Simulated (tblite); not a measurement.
C₆H₁₀FO₂P.
Cartesian coordinates in Å at the GFN2-xTB level; atoms count from 1:
```xyz
20
C6H10FO2P angstrom
C      3.9788    0.4266   -0.8797
O      3.0881    0.4575    0.2290
C      1.7984    0.2482   -0.0189
O      1.3313    0.0363   -1.1060
P      0.9981    0.3681    1.6454
C     -0.6355    0.0963    1.3085
F     -1.4148    0.1417    2.4146
C     -1.4270   -0.1836    0.0729
C     -2.4589    0.9319   -0.1279
C     -2.1187   -1.5441    0.2149
H      4.9712    0.6174   -0.4800
H      3.9398   -0.5507   -1.3651
H      3.7012    1.1940   -1.6050
H     -0.7498   -0.2086   -0.7816
H     -1.9617    1.8902   -0.2605
H     -3.0553    0.7252   -1.0127
H     -3.1221    0.9982    0.7319
H     -1.3809   -2.3357    0.3252
H     -2.7723   -1.5514    1.0846
H     -2.7150   -1.7467   -0.6710
```

Calculated harmonic vibrations of the isolated species, GFN2-xTB (tblite), most abundant isotopes, no scaling. The method is semi-empirical: single wavenumbers can be off by several per cent or more. One conformer, not necessarily the lowest.

**Question.** How many normal modes are there?

**Answer.** 20 atoms, non-linear: 3N − 6 = 54.

**Question.** What is the point group of the computed structure, and how do the modes divide by symmetry?

**Answer.** Cs. The vibrations span 32 a′ + 22 a″.

**Question.** How many distinct wavenumbers does the calculation give?

**Answer.** 54: Cs has no degenerate species.

**Question.** How many fundamentals are allowed in the infrared by symmetry?

**Answer.** 54 of 54: in Cs every mode is allowed. All fundamentals are allowed in the Raman spectrum.

**Question.** What zero-point energy do the modes add up to?

**Answer.** ½Σν̃ = 33407 cm⁻¹ = 399.6 kJ/mol (53 modes); those above 1550 cm⁻¹ give 191.5 kJ/mol of it. The slightly imaginary mode (13.7i cm⁻¹) is left out.

**Question.** How far is the lowest real mode excited at 77 K, as a harmonic oscillator?

**Answer.** 27.1 cm⁻¹ is a vibrational temperature θ of 39 K. The population of v = 1 over v = 0 is exp(−θ/T) = 0.6, and the mean quantum number is 1.5.

The GFN2-xTB harmonic vibrations run behind this (20 atoms in its input) took 0.71 s of wall time on one thread of Arm Neoverse V2, with a peak memory of 0.18 GiB. The host was shared with other jobs, which can slow a run.
